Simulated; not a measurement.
Saddle point of CH9ClF2OSi2, closed shell (CH₆F₂Si₂ ([CH3][Si]([F])([F])[SiH3]) + HCl + H₂O → CH₃ClF₂Si ([CH3][Si]([F])([F])[Cl]) + SiH₄ + H₂O; bonds formed: Si1–Cl7, Si2–H8, H6–O9; bonds broken: Si1–Si2, H6–Cl7, H8–O9), PBE0-D4/def2-TZVP structure:

```xyz
16
angstrom
Si 0.1423 -0.3823 -0.6570
Si -0.6512 -0.3347 1.7250
F 0.2780 -1.9669 -0.2554
F 1.6799 -0.1690 -1.1090
C -1.1028 -0.5097 -2.0219
H 1.4151 1.8429 0.6465
Cl -0.1582 1.9615 -0.5957
H 0.9865 0.3597 1.1379
O 1.9055 1.1799 1.2219
H -0.8185 0.9007 2.5319
H -0.2536 -1.4867 2.5684
H -1.9420 -0.6320 1.0435
H -0.8465 0.1889 -2.8194
H -1.1352 -1.5300 -2.4067
H -2.0939 -0.2375 -1.6542
H 2.5945 0.8149 0.6442
```

Energies are electronic, without zero-point energy. Barriers and step energies count from the start structure reached by relaxing down the imaginary mode; all methods use the PBE0-D4 structures, on which another method's saddle can fall below an end. Computed with an electronic-structure code (basis: def2-TZVPP, with def2-QZVPP for the basis limit); correlated methods freeze the cores. B3LYP uses VWN-RPA correlation. Extrapolation: Hartree–Fock as exp(−7.88 √X), correlation as X^−2.97.

```tsv
method	barrier (kcal/mol)	step energy (kcal/mol)
SPW92	20.90	-9.81
PBE-D4	31.84	-14.69
BLYP-D4	38.84	-17.43
r2SCAN-D4	33.41	-19.41
B97M-V	38.05	-20.92
PBE0-D4	36.69	-17.21
B3LYP-D4	42.35	-19.06
r2SCAN0-D4	?	-20.49
BHLYP-D4	?	-21.58
CAM-B3LYP-D4	43.91	-19.65
wB97X-V	?	-20.10
wB97M-V	39.05	-21.50
B2PLYP	44.14	-21.39
PBE-QIDH	40.19	-20.56
RPA on PBE	43.88	-22.17
HF	65.73	-29.46
MP2	41.15	-22.62
CCSD	48.02	-22.57
CCSD(T)	43.82	-21.45
```

(1) Fill in the withheld barriers. (Judge from chemistry; the value comes from the calculation.)

No T1 diagnostic of these runs exceeds 0.013.

## Answers

(1) By the calculation: BHLYP-D4 48.14; wB97X-V 41.97; r2SCAN0-D4 37.43 kcal/mol. Each is the energy of the saddle less that of the start structure, by the same method.

For comparison, the barrier by CCSD(T) at an estimated basis limit (MP2 extrapolated from triple and quadruple zeta, plus CCSD(T) − MP2 in triple zeta) is 42.20 kcal/mol.

Labels in which every atom is bracketed show which atoms are joined, not bond orders.

For scale, one of the runs: CCSD(T)/def2-TZVPP, 376 basis functions, launched by `dft run in.yaml --threads 5 --pin off --events-out ev --progress --plain --max-ram 66560MiB --backend cuda --devices 0, --max-vram 37GiB`. Hardware: 5 CPU threads of an AMD EPYC 7R13 and a share of one NVIDIA H100, shared host. Wall time 25 s; peak host memory 0.93 GiB.
